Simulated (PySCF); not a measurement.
Cards and structures have been mixed up. Pair them.

Structures:
1. `CC(C)=NCC(F)(F)F`
2. `C#C[C@@]12C(C#N)=C[C@H]3[C@@H]1[C@H]32`
3. `O=C(CCS)C(F)(F)F`
4. `Cl[SiH]1SCCS1`

Card P (geometry GFN2-xTB):
- Rotational constants A, B, C: 2.301, 1.288, 0.921 GHz
- Static isotropic polarisability (PBE0/def2-SVPD): 99.4 au
- Dipole moment (PBE0/def2-SVPD): 2.28 D
- HOMO energy (PBE0/def2-SVPD): -7.24 eV
- Isotropic shieldings of nuclei other than C and H, by class (GIAO PBE0/pcSseg-1): 310 (1 Si), 570 (2 S), 885 (1 Cl) ppm

Card Q (geometry GFN2-xTB):
* Rotational constants A, B, C: 1.943, 1.566, 0.922 GHz
* Static isotropic polarisability (PBE0/def2-SVPD): 96.9 au
* Lowest singlet excitation (TDDFT PBE0/def2-SVPD): 4.87 eV (255 nm, f = 0.090)
* HOMO energy (PBE0/def2-SVPD): -7.15 eV
* Isotropic shieldings of nuclei other than C and H, by class (GIAO PBE0/pcSseg-1): -66 (1 N) ppm
* Strongest line among the 6 lowest singlet transitions (TDDFT PBE0/def2-SVPD): S1 at 4.87 eV (255 nm, f = 0.090)
* Dipole moment (PBE0/def2-SVPD): 5.55 D

Card R (geometry GFN2-xTB):
* Rotational constants A, B, C: 2.993, 0.593, 0.547 GHz
* Static isotropic polarisability (PBE0/def2-SVPD): 74.5 au
* Lowest singlet excitation (TDDFT PBE0/def2-SVPD): 4.15 eV (299 nm, f = 0.001)
* 13C chemical shifts (computed TMS as zero) by class (GIAO PBE0/pcSseg-1): 198.1 (1 C), 125.6 (1 C), 47.6 (1 C), 24.6 (1 C) ppm
* HOMO energy (PBE0/def2-SVPD): -7.29 eV

Card S (geometry GFN2-xTB):
* Rotational constants A, B, C: 3.327, 0.809, 0.744 GHz
* Static isotropic polarisability (PBE0/def2-SVPD): 72.4 au
* Strongest line among the 6 lowest singlet transitions (TDDFT PBE0/def2-SVPD): S4 at 7.65 eV (162 nm, f = 0.341)
* Lowest singlet excitation (TDDFT PBE0/def2-SVPD): 5.18 eV (239 nm, f = 0.000)
* 13C chemical shifts (computed TMS as zero) by class (GIAO PBE0/pcSseg-1): 176.7 (1 C), 134.8 (1 C), 56.9 (1 C), 33.7 (1 C), 19.0 (1 C) ppm
* Point group: Cs

Each SMILES stands for a single optimised conformer of the isolated species, non-relativistic unless stated. Electronic properties by PySCF. NMR classes are plain means over equivalent atoms (diastereotopic ones count apart unless rotation or inversion swaps them), as if these changed places fast.

Q: Which card belongs to which structure?

A: P = 4, Q = 2, R = 3, S = 1. What ties each card to its structure:
- 1 (card S), C5H8F3N, monoisotopic mass 139.1 u, 9 heavy atoms: 5 C in 5 classes; the least shielded carbon (176.7 ppm) is an imine carbon; an asymmetric top with C = 0.744 GHz; polarisability 72.4 au for 72 electrons, the smallest shown.
- 2 (card Q), C9H5N, monoisotopic mass 127.0 u, 10 heavy atoms: an asymmetric top with C = 0.922 GHz; polarisability 96.9 au for 66 electrons; dipole 5.55 D.
- 3 (card R), C4H5F3OS, monoisotopic mass 158.0 u, 9 heavy atoms: 4 C in 4 classes; the least shielded carbon (198.1 ppm) is a ketone carbonyl carbon; an asymmetric top with C = 0.547 GHz, the lowest such constant on the cards; polarisability 74.5 au for 80 electrons.
- 4 (card P), C2H5ClS2Si, monoisotopic mass 155.9 u, 6 heavy atoms: an asymmetric top with C = 0.921 GHz; polarisability 99.4 au for 80 electrons, the largest shown; dipole 2.28 D.

Wall times with 11 to 17 atoms in the input: PBE0/pcSseg-1 NMR shielding (4 runs), 17 to 37 s each; TDDFT PBE0/def2-SVPD (4 runs), 21 to 59 s each. They ran on one thread of various AMD EPYC, Arm Neoverse and Intel Xeon processors. Each time covers all that its run computed. The hosts were shared with other jobs.
